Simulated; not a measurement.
Results of a calculation; reference values are marked as such.
Spin polarisation of the 5f12 shell in Fm2+. Start: [Rn] 5f(up 6, down 6); electrons of 5f are moved from spin down to spin up, other shells keep equal spins. Level of theory: scalar-relativistic Kohn-Sham, PBE, spin-polarised, spherical densities, finite nucleus; Fermi nuclear charge, rms radius of each element as measured or else 0.836 A^(1/3) + 0.57 fm (a radial shooting solver on a logarithmic mesh with Libxc functionals).

| moment (Bohr magnetons) | E - E(0) (eV) | e(5f up) (eV) | e(5f down) (eV) | 6p down minus up (eV) | 6s down minus up (eV) |
|---|---|---|---|---|---|
| 0 | 0.000 | -19.701 | -19.701 | 0.000 | 0.000 |
| 0.5 | -0.036 | -19.843 | -19.556 | 0.179 | 0.260 |
| 1 | -0.143 | -19.980 | -19.406 | 0.359 | 0.520 |
| 1.5 | -0.323 | -20.113 | -19.252 | 0.539 | 0.781 |
| 2 | -0.573 | -20.241 | -19.094 | 0.719 | 1.041 |

At moment 2 the spin-polarisation energy is -0.573 eV and the 5f exchange splitting 1.147 eV, that is 0.573 eV per Bohr magneton; E = -I m^2/4 would give I = 0.573 eV.

Time and hardware: 5 timed runs behind this took 0.38 s of wall time each, on one thread (processor not recorded).
